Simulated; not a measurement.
Species: Rf3+. Configuration: [Rn] 5f14 7s1. Calculated with a radial shooting solver on a logarithmic mesh with Libxc functionals: scalar-relativistic Kohn-Sham, r2SCAN, spin-unpolarised, spherical densities, finite nucleus; meta-GGA in the generalised Kohn-Sham scheme; Fermi nuclear charge, rms radius 5.95 fm (estimated from 0.836 A^(1/3) + 0.57 fm). Some entries of the table are withheld. Estimate them.

orbital,occ.,eigenvalue (eV),r(max) (bohr)
1s,2,-157837.3,0.006350
2s,2,-31080.88,0.03946
2p,6,-24492.90,(1)
3s,2,-8183.663,0.1129
3p,6,-6398.883,0.1190
3d,10,-5135.482,0.09809
4s,2,-2260.296,0.2502
4p,6,-1679.274,0.2737
4d,10,-1195.355,0.2762
4f,14,-719.5783,0.2353
5s,2,-558.0321,0.5064
5p,6,-370.7811,0.5701
5d,10,-201.4394,0.6318
6s,2,(2),1.049
6p,6,-62.3883,1.276
5f,14,-46.4308,0.7399
7s,1,-27.6008,(3)

Answer. 
(1) 2p r(max) (bohr): 0.03520
(2) 6s eigenvalue (eV): -107.3098
(3) 7s r(max) (bohr): 2.496

The run behind this took 0.18 s (wall time) on one thread (processor not recorded).
